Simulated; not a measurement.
Ionisation of the bohrium ion Bh3+, [Rn] 5f14 6d4, to [Rn] 5f14 6d3 as the strength of local exchange is varied. Calculated with a radial shooting solver on a logarithmic mesh with Libxc functionals: Dirac Kohn-Sham, Slater X-alpha exchange (alpha = 2/3 is LDA exchange), no correlation, spin-unpolarised, spherical densities, point nucleus; open shells fill j = l - 1/2 first.

alpha	E(Bh3+) (hartree)	exchange (hartree)	IE (eV)	-e of the level emptied (eV)	<r> of it (bohr)
0.667	-41851.6980	-609.5621	36.139	30.423 (6d3/2)	1.872
0.708	-41889.1848	-647.6323	36.829	31.075 (6d3/2)	1.857
0.725	-41904.7382	-663.4379	37.118	31.348 (6d3/2)	1.851
0.853	-42022.0389	-782.8281	39.338	33.450 (6d3/2)	1.805
0.943	-42104.7188	-867.1797	40.945	34.978 (6d3/2)	1.775
0.949	-42110.2367	-872.8150	41.054	35.081 (6d3/2)	1.773

NIST Atomic Spectra Database: 37.3 +/- 0.5 eV (semi-empirical). The Delta-SCF value meets it near alpha = 0.74. Spin polarisation and multiplet splitting are left out, so open shells lie too high by an amount that depends on their filling.

Beside tabulated values, note that spin-unpolarised runs miss the spin-polarisation part of the exchange energy of open shells.

Run times: 12 timed runs behind this took 0.29 s of wall time each, on one thread (processor not recorded).
